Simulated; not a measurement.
Species: F II. Configuration: 1s1 2s2 2p4 3d1 (not the ground configuration). Method: non-relativistic Kohn-Sham, PBE, spin-polarised, spherical densities, point nucleus; open shells are filled with parallel spins first; computed with a radial shooting solver on a logarithmic mesh with Libxc functionals.

Radial electron density D(r) = 4 pi r^2 rho(r):

```
   r/bohr * D(r) (the largest magnitude, 6.93, reaches the edge; | marks zero)
  0.01353 |   *
  0.01747 |     *
  0.02239 |        *
  0.02892 |            *
  0.03736 |                 *
  0.04788 |                        *
  0.06185 |                               *
  0.07989 |                                      *
   0.1024 |                                          *
   0.1322 |                                          *
   0.1708 |                                     *
   0.2189 |                               *
   0.2828 |                             *
   0.3653 |                                   *
   0.4681 |                                              *
   0.6046 |                                                      *
    0.781 |                                                 *
    1.001 |                                  *
    1.293 |                 *
     1.67 |     *
    2.157 | *
    2.765 |*
    3.571 | *
    4.613 | *
    5.911 |*
    7.636 *
    9.864 *
    12.64 *
```

D(r) has 3 maxima, at r = 0.115, 0.629, 4.22 bohr, and minima at 0.267, 2.68 bohr, inside which lie 1.08, 7.10 electrons.

The calculation behind this took 0.13 s on one thread (processor not recorded).
